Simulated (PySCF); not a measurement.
The isolated species Cu(IH)(SiH3), `[SiH3][Cu]<-[c-]1[nH]cc[nH+]1` is ionised with Al Kα (hν = 1486.6 eV). Calculated photoelectron kinetic energies of its computed core levels, recoil neglected:

```
line  kinetic energy (eV)
   1              1382.35
   2              1381.72
   3              1194.57
   4              1194.43
   5              1079.38
   6               549.56
   7               528.91
```

Computed with delta-SCF UKS SCAN, pcX-2 on the ionised atom (unc-x2c-TZVPall on a metal), pcseg-1 elsewhere, spin-free X2C (PySCF 2.14.0).

Task: Convert to binding energies and name the level and atom behind each line. Bonds: Cu1–C2, Cu1–Si11, C2–N3, C2–N6, N3–C4, C4–C5, C5–N6. Hydrogens: H7 on N3; H8 on C4; H9 on C5; H10 on N6; H12, H13, H14 on Si11.

Result: Against the vacuum level, binding energy = hν − kinetic energy.

```tsv
line	binding energy (eV)	level	atoms	environment
1	104.25	Si 2p3/2	Si11	silicon bonded to Cu and 3 H
2	104.88	Si 2p1/2	Si11	silicon bonded to Cu and 3 H
3	292.03	C 1s	C2	carbon bonded to Cu and 2 N
4	292.17	C 1s	C4/C5	carbon bonded to C, N and H
5	407.22	N 1s	N3/N6	nitrogen bonded to 2 C and H
6	937.04	Cu 2p3/2	Cu1	copper bonded to C and Si
7	957.69	Cu 2p1/2	Cu1	copper bonded to C and Si
```

Out of reach at this photon energy: Si 1s (1844.0 eV).

Task: Where does line 5 move with hν = 1000.0 eV?

Result: To 1000.0 − 407.22 = 592.78 eV; every photoline shifts by the change in photon energy, -486.6 eV.

The 2 C 1s values lie within 0.14 eV of each other; Gaussian lines of 0.5 eV full width would blend them into one maximum.

Task: Give the binding energy of Si 2p3/2 of Si11 in hartree and in kJ/mol.

Result: 104.25 eV = 3.8311 Eh = 10059 kJ/mol.

Other core shells, valence and Auger electrons aren't listed. One atom of each set of topologically equivalent atoms was ionised and stands for the set; in this conformer not all members are related by symmetry, and their own values weren't computed. Spin–orbit and ligand-field terms were added within each 2p shell after the spin-free SCF. 2p1/2 minus 2p3/2 (ligand field included): Cu 20.65 eV, Si 0.62 eV. Satellites of the metal's 2p lines aren't described. Geometry: PBE0-D3(BJ)/def2-SVP; no solvent, vibrations or thermal averaging. Metal 2p energies of this one-determinant scheme are less reliable than its 1s energies.

The run took 3.1 min on Intel Xeon at 2.50 GHz, one thread, shared host, and the process peaked at 0.78 GiB of memory.
